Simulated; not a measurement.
Reactions of C$_{3}$H$_{9}$BSi (`BC(=C)[SiH2]C`).

Gas-phase electronic energies from the program, PBE0-D4/def2-TZVP geometries. CBS: MP2 limit from def2 TZ/QZ plus the TZ coupled-cluster correction, frozen cores. This one scheme is used for every species. Functionals use def2-TZVPP. def2 core potentials past Kr. For Ga, Sb, Te, Ti outer-core shells are correlated without core-valence functions, which leaves a few kJ/mol of doubt a bond. Scalar relativity is left out up to krypton. One conformer a species, not always the lowest.

```
                                                                                reaction  PBE-D4 (kJ/mol)
                            `BC(=C)[SiH2]C` + `OB(O)[TeH]` → `C[SiH2][Te]B(O)O` + `BC=C`              -70
                                         `BC(=C)[SiH2]C` + `CC` → `BC(=C)CC` + `C[SiH3]`               31
                            `BC(=C)[SiH2]C` + `[SH][GaH2]` → `C[SiH2][S][GaH2]` + `BC=C`              -66
`BC(=C)[SiH2]C` + `[SH][Ti]([Cl])([Cl])[Cl]` → `C[SiH2][S][Ti]([Cl])([Cl])[Cl]` + `BC=C`              -82
                            `BC(=C)[SiH2]C` + `[SH][SbH2]` → `C[SiH2][S][SbH2]` + `BC=C`              -67
                                       `BC(=C)[SiH2]C` + `NCF` → `BC(=C)NCF` + `C[SiH3]`               23
                                 `BC(=C)[SiH2]C` + `C=C(O)F` → `C=C(F)O[SiH2]C` + `BC=C`              -83
```

(1) Give the CCSD(T)/CBS values in the same order. (An estimate is asked.)

Largest T1 diagnostic: 0.026, for `[SH][Ti]([Cl])([Cl])[Cl]`, so its coupled-cluster energy is less sure.

## Answers

(1) Computed: -73, 32, -67, -85, -68, 37, -94 kJ/mol.

Wall-clock times of runs on species here (5 to 14 atoms): PBE-D4/def2-TZVPP single point (17 runs), 0.75 to 6.5 s each on 2 to 4 threads, plus one NVIDIA H100 GPU for 3 of the runs; PBE0-D4/def2-TZVP vibrational analysis (13 runs), 18 s to 5.9 min each on 2 to 4 threads, plus one NVIDIA H100 GPU for 2 of the runs. They ran on various AMD EPYC, Arm Neoverse and Intel Xeon processors (where recorded). Some hosts and some GPUs were shared, and the program was a development build.
